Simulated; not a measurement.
A nudged elastic band was laid between two geometries of C₄H₈Si (13 atoms, charge 0, multiplicity 1).

Method: RKS B3LYP-D4/def2-SVP.

- movable images: 5
- climbing image: yes
- spring: 5.0 eV/Å²
- optimiser: quadratic models (default)
- start path: through a guess of the saddle point
- force threshold: 0.05 eV/Å
- iteration limit: 60
- end points: relaxed

First end point:

```xyz
13
Properties=species:S:1:pos:R:3
C -1.441 1.291 -0.218
C -0.108 0.985 0.467
C 0.465 -0.346 0.112
C 0.135 -1.395 -0.653
Si 1.728 -1.672 0.187
H -1.823 2.281 0.077
H -1.334 1.282 -1.315
H -2.204 0.541 0.048
H -0.215 1.034 1.566
H 0.641 1.761 0.224
H -0.698 -1.658 -1.311
H 1.849 -2.577 1.364
H 3.026 -1.563 -0.534
```

Last end point:

```xyz
13
Properties=species:S:1:pos:R:3
C -1.465 1.268 -0.184
C -0.179 0.921 0.567
C 0.467 -0.343 0.110
C 0.237 -1.301 -0.799
Si 1.764 -1.638 0.136
H -1.272 1.392 -1.262
H -2.217 0.472 -0.070
H -1.905 2.206 0.190
H -0.372 0.838 1.653
H 0.559 1.739 0.475
H -0.529 -1.503 -1.553
H 1.819 -2.674 1.205
H 3.112 -1.412 -0.453
```

(1) What changes between the two ends?

(2) Give the energies along the band, and the barrier.

(3) What is the geometry of the highest image?

(4) What are the harmonic wavenumbers there?

The band took 6 iterations and about 80 core-seconds.

Answers

(1) No bond is made or broken. The dihedral H6–C1–C2–C3 goes from 180 to -60°. The two ends are copies of one structure, up to a mirror image or an exchange of like atoms.

(2) The forces met the threshold. The highest image is number 3 of 0 to 6, 12.8 kJ/mol above the ends, which have the same energy within 2 meV. A vibrational analysis at the climbing image gives one clearly imaginary mode, 241i cm⁻¹: a first-order saddle point.

```csv
image,path coordinate (Å),energy (kJ/mol),dihedral H6–C1–C2–C3 (°)
0,0.00,0.0,180
1,0.60,2.6,-163
2,1.19,9.2,-142
3,1.79,12.8,-120
4,2.38,9.3,-98
5,2.97,2.7,-78
6,3.55,0.0,-60
```

(3) 
```xyz
13
Properties=species:S:1:pos:R:3
C -1.480 1.295 -0.184
C -0.169 0.920 0.539
C 0.464 -0.358 0.096
C 0.236 -1.339 -0.787
Si 1.768 -1.646 0.153
H -1.396 2.260 -0.707
H -1.754 0.540 -0.936
H -2.324 1.376 0.518
H -0.326 0.852 1.630
H 0.585 1.719 0.426
H -0.528 -1.570 -1.535
H 1.830 -2.655 1.247
H 3.114 -1.428 -0.446
```

(4) 241i, 75, 205, 269, 376, 575, 641, 644, 674, 773, 774, 863, 933, 986, 1030, 1059, 1075, 1094, 1241, 1336, 1400, 1433, 1470, 1474, 1666, 2220, 2224, 3028, 3042, 3056, 3120, 3122, 3180 cm⁻¹.

Time of the run: 40 s on 2 threads of AMD EPYC 9R45 96-Core Processor (Zen 5) (shared host), peak memory 0.28 GiB.
